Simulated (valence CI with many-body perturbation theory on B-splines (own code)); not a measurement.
## Db⁸²⁺: key properties

Calculated by valence CI with perturbative core correlation (CI+MBPT): five valence electrons over a frozen Dirac-Fock core [Ar], radial functions for each j: 7 s, 7 p, 8 d, 6 f, 4 g, 1 h, with the one-electron correlation potential Σ1, the two-electron term Σ2, the three-electron term Σ3, Breit, model QED; selected CI, second order for the rest (own B-spline code, finite nucleus).

No measured spectrum was set against this ion. As an estimate, large intervals hold to a few tenths of a per cent, small ones and those within an open d or f shell to about a per cent. The list stops below the first excitations out of the core. Only levels of the ground parity were solved; by the run's estimate the other parity begins above the list, which can be wrong where configurations are misplaced.

Levels are named by their leading jj configuration (3d3/2^4 stands for four electrons in 3d with j = 3/2), which in mixed levels can hold well under half, so a name can repeat and another be missing.

Rates and lifetimes use the calculated energies. Strong lines usually hold to 10 to 20 %, long lifetimes can be off by a factor of two.

Task: What is the ground level?

Result: (3d3/2^4 3d5/2) J=5/2, composition 29 % 3d⁵ ²D + 21 % 3d⁵ ²F + 21 % 3d⁵ ⁴P, g = 1.195.

Task: How well does LS coupling describe the low levels?

Result: Among the lowest 9 levels the leading LS term, summed over configurations, holds 36 % on average. For single configurations the figures are 36 % in LS and 100 % in jj coupling. Terms mix most in the J = 5/2 level at 349.59 eV, where the leading one holds 27 %.

Task: What is the ionisation energy?

Result: 11443 eV; NIST lists 11440 ± 170 eV (theoretical).

Timing: the calculation behind this took 63 s on one thread of Arm Neoverse V2. The host was shared with other jobs.
